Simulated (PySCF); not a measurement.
C2H6Al2Cl4O2, neutral, multiplicity 1. Atoms are numbered in the order given.

```xyz
16

Al     0.0000     0.0000     1.4019
Al     0.0000     0.0000    -1.4019
O     -1.0879    -0.5340     0.0000
C     -2.1042    -1.5517     0.0000
H     -1.9856    -2.1861     0.9004
H     -3.1056    -1.0780     0.0000
H     -1.9856    -2.1861    -0.9004
Cl     0.6267    -1.7022     2.4864
Cl    -0.6267     1.7022     2.4864
O      1.0879     0.5340     0.0000
C      2.1042     1.5517     0.0000
H      1.9856     2.1861    -0.9004
H      1.9856     2.1861     0.9004
H      3.1056     1.0780     0.0000
Cl     0.6267    -1.7022    -2.4864
Cl    -0.6267     1.7022    -2.4864
```
Charge 0, spin multiplicity 1.

The structure is a stationary point at PBE-D3(BJ)/def2-SVP. The isomer is the one that the SMILES or the coordinates give; other isomers of the formula were not compared. The values are those of a single conformer.

These are TDA-PBE/def2-SVP (PySCF) values and carry that method's errors.

Vertical excitations. The molecule is in vacuum. State labels are in the subgroup C2h.

Computed UV-visible absorptions:
```tsv
state	symmetry	energy (eV)	λ (nm)	f	main pairs
S1	Bu	6.33	196	0.006	HOMO→LUMO 100 %
S2	Bg	6.38	194	0.000	HOMO−1→LUMO 99 %
S3	Ag	6.55	189	0.000	HOMO−2→LUMO 100 %
S4	Au	6.60	188	0.000	HOMO−3→LUMO 100 %
S5	Bg	6.82	182	0.000	HOMO−5→LUMO 100 %
S6	Au	6.84	181	0.084	HOMO−4→LUMO 99 %
S7	Ag	6.95	178	0.000	HOMO−6→LUMO 98 %
S8	Ag	7.00	177	0.000	HOMO→LUMO+1 96 %
S9	Bu	7.01	177	0.069	HOMO−7→LUMO 98 %
S10	Au	7.06	176	0.001	HOMO−1→LUMO+1 100 %
T1	Bu	6.20	200	0	HOMO→LUMO 100 %
T2	Bg	6.25	198	0	HOMO−1→LUMO 99 %
T3	Ag	6.42	193	0	HOMO−2→LUMO 99 %
T4	Au	6.48	191	0	HOMO−3→LUMO 99 %
```
Triplets are in the Tamm–Dancoff approximation.
